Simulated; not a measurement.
All-electron atom: the seaborgium ion Sg3+ in [Xe] 4f14 5d10 5f14 6s1 6p6 6d3 7s1 (not the ground configuration).

Calculated with a radial shooting solver on a logarithmic mesh with Libxc functionals: Dirac Kohn-Sham, OLYP, spin-unpolarised, spherical densities, finite nucleus; open shells fill j = l - 1/2 first; Fermi nuclear charge, rms radius 5.97 fm (estimated from 0.836 A^(1/3) + 0.57 fm).

Energy parts (hartree):
total: -40752.5697
kinetic: 54958.2790
electron-nucleus: -109761.4439
Hartree: 14690.5521
exchange-correlation: -639.9570

Orbitals (lengths in bohr, moments of r in powers of bohr; r(90%) holds 90 % of the orbital's charge):
orbital  occ.  eigenvalue (hartree)  r(90%)
1s1/2       2             -6068.624  0.0205
2s1/2       2             -1202.276  0.0718
2p1/2       2             -1168.078  0.0611
2p3/2       4             -875.2465  0.0775
3s1/2       2             -317.8106   0.175
3p1/2       2             -301.4570   0.167
3p3/2       4             -231.5375   0.197
3d3/2       4             -205.9228   0.175
3d5/2       6             -193.1621   0.183
4s1/2       2             -88.57716   0.362
4p1/2       2             -80.75468   0.361
4p3/2       4             -61.27065   0.418
4d3/2       4             -49.02385   0.416
4d5/2       6             -45.69897   0.432
4f5/2       6             -29.55970   0.418
4f7/2       8             -28.60456   0.425
5s1/2       2             -22.42874   0.713
5p1/2       2             -19.05583   0.735
5p3/2       4             -13.73272   0.853
5d3/2       4              -8.80902   0.934
5d5/2       6              -8.03375   0.973
6s1/2       1              -4.53366    1.52
6p1/2       2              -3.42313    1.66
6p3/2       4              -2.45046    2.00
5f5/2       6              -2.41235    1.29
5f7/2       8              -2.27287    1.33
6d3/2       3              -1.20792    2.72
7s1/2       1              -1.13899    3.57
6d5/2       0              -1.12821    2.87
7p1/2       0              -0.88009    4.18
7p3/2       0              -0.74011    4.86
6f5/2       0              -0.40231    6.18

The highest occupied level is 7s1/2 at -30.993 eV. Summed over all electrons, <r^2> = 54.59 bohr^2, which gives a Langevin (diamagnetic) susceptibility term of -43.2 x 10^-6 cm^3/mol. The electron density at the nucleus is 2.053e+07 e/bohr^3. The density falls to 0.001 e/bohr^3 at r = 3.83 bohr.

Run time: the calculation behind this took 0.44 s of wall time on one thread (processor not recorded).
